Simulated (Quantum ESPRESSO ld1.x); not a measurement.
Values are calculated unless marked as measured or tabulated.
Am LXV, configuration [Ar] 3d10 4s2 4p1 (the NIST ground configuration). Level of theory: scalar-relativistic Kohn-Sham, LDA (Slater exchange, VWN5 correlation), spin-polarised, spherical densities, point nucleus; open shells are filled with parallel spins first (ld1.x of Quantum ESPRESSO 7.5).

Normalised radial functions P(r) = r R(r), r in bohr:

r	3p up
0.0005956	0.0107
0.0008469	0.0187
0.001204	0.0327
0.001726	0.0577
0.002454	0.1002
0.00349	0.1724
0.004962	0.2923
0.007113	0.4890
0.01011	0.7769
0.01438	1.1588
0.02061	1.5703
0.02931	1.7758
0.04167	1.4182
0.05926	0.1943
0.08493	-1.6553
0.1208	-2.8685
0.1717	-2.4669
0.2461	-1.0704
0.35	-0.2053
0.4976	-0.0127
0.7076	-0.0002

3p up: eigenvalue -8665.6 eV, 1 radial node at r = 0.0617 bohr, <r> = 0.142 bohr, 90 % of the charge inside 0.212 bohr.

The calculation behind this took 0.78 s on one thread (processor not recorded).
